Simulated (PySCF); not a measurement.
The group X on SiH2(OH)-X is varied. Isolated molecules, 0 K electronic values unless said otherwise. One relaxed conformer stands for each flexible species; it need not be the lowest. Strings in code marks are SMILES.

Computed with PySCF 2.14.0 with PBE0-D4/def2-TZVP. Delta-SCF ions had no search for a lower state. Excitations are Tamm–Dancoff values on a coarser integration grid. The basis has no diffuse functions, so Rydberg states are missing or too high.

```tsv
species	vertical ionisation energy (Delta-SCF) (eV)	HOMO (eV)	T1 excitation (TDA) (eV)	S1 excitation (TDA) (eV)	S1 oscillator strength
X = hydroxy (`O[SiH2]O` (H–O–Si–O torsion -66°, O–Si–O–H torsion -66°))	…	-8.89	7.52	7.92	0.003
X = silyl (`O[SiH2][SiH3]` (H–O–Si–Si torsion 59°))	9.94	-7.86	5.29	6.06	0.013
X = mercapto (`O[SiH2]S` (H–O–Si–S torsion -52°, O–Si–S–H torsion -65°))	10.03	-7.70	…	6.38	0.003
X = germyl (`O[SiH2][GeH3]` (H–O–Si–Ge torsion 60°))	…	-7.81	5.45	…	0.012
X = cyanomethyl (`N#CC[SiH2]O`)	10.87	-8.79	6.23	7.32	…
X = thioformyl (`C([SiH2]O)=S` (H–O–Si–C torsion 0°, O–Si–C–S torsion 0°))	9.09	-6.90	…	…	0.000
```

Task: What belongs in the gaps?

Result: 
- X = hydroxy (`O[SiH2]O` (H–O–Si–O torsion -66°, O–Si–O–H torsion -66°)), vertical ionisation energy (Delta-SCF) (eV): 11.32
- X = mercapto (`O[SiH2]S` (H–O–Si–S torsion -52°, O–Si–S–H torsion -65°)), T1 excitation (TDA) (eV): 5.80
- X = germyl (`O[SiH2][GeH3]` (H–O–Si–Ge torsion 60°)), vertical ionisation energy (Delta-SCF) (eV): 9.86
- X = germyl (`O[SiH2][GeH3]` (H–O–Si–Ge torsion 60°)), S1 excitation (TDA) (eV): 6.12
- X = cyanomethyl (`N#CC[SiH2]O`), S1 oscillator strength: 0.007
- X = thioformyl (`C([SiH2]O)=S` (H–O–Si–C torsion 0°, O–Si–C–S torsion 0°)), T1 excitation (TDA) (eV): 1.47
- X = thioformyl (`C([SiH2]O)=S` (H–O–Si–C torsion 0°, O–Si–C–S torsion 0°)), S1 excitation (TDA) (eV): 2.11
